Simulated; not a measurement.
Consider the substitution at a C–B bond: `BCB(C)C` + H₂S → `BCS` + `CBC`.

Gas-phase electronic energies from the program, PBE0-D4/def2-TZVP geometries. CBS: MP2 limit from def2 TZ/QZ plus the TZ coupled-cluster correction, frozen cores. This one scheme is used for every species. Functionals use def2-TZVPP. B3LYP here is the variant with VWN-RPA as its local correlation; programs differ in this. One conformer a species, not always the lowest.

Task: Is it downhill or uphill in electronic energy at CCSD(T)/CBS, and by how much? (Best estimate.)

Result: The calculation gave: Uphill: ΔE = +0.86 eV.

Task: What do these levels give: B3LYP-D4, ωB97X-V, r2SCAN, PBE0, MP2/CBS(def2), CCSD/CBS(def2)? (Estimate.)

Result: the program gave: B3LYP-D4 0.83, ωB97X-V 0.82, r2SCAN 0.87, PBE0 0.82, MP2/CBS(def2) 0.87, CCSD/CBS(def2) 0.84 eV.

Largest T1 diagnostic among the species: 0.011.

In def2-TZVPP, CCSD(T) changes the Hartree–Fock value by +0.18 eV (the triples alone add +0.02 eV) and MP2 changes it by +0.19 eV. The D4 term adds +0.06 eV with B3LYP and +0.04 eV with PBE0; it sums over pairs of atoms, weighted by their polarisabilities, and B3LYP, whose exchange is more repulsive, gets the larger term.

Wall times of runs on species here (3 to 15 atoms): PBE0-D4/def2-TZVPP single point (4 runs), 0.25 to 3.4 s each on 2 to 4 threads; PBE0-D4/def2-TZVP vibrational analysis (3 runs), 2.9 to 88 s each on 2 threads. The processor was Arm Neoverse V1 (where recorded). Some hosts were shared with other jobs. The program was a development build.
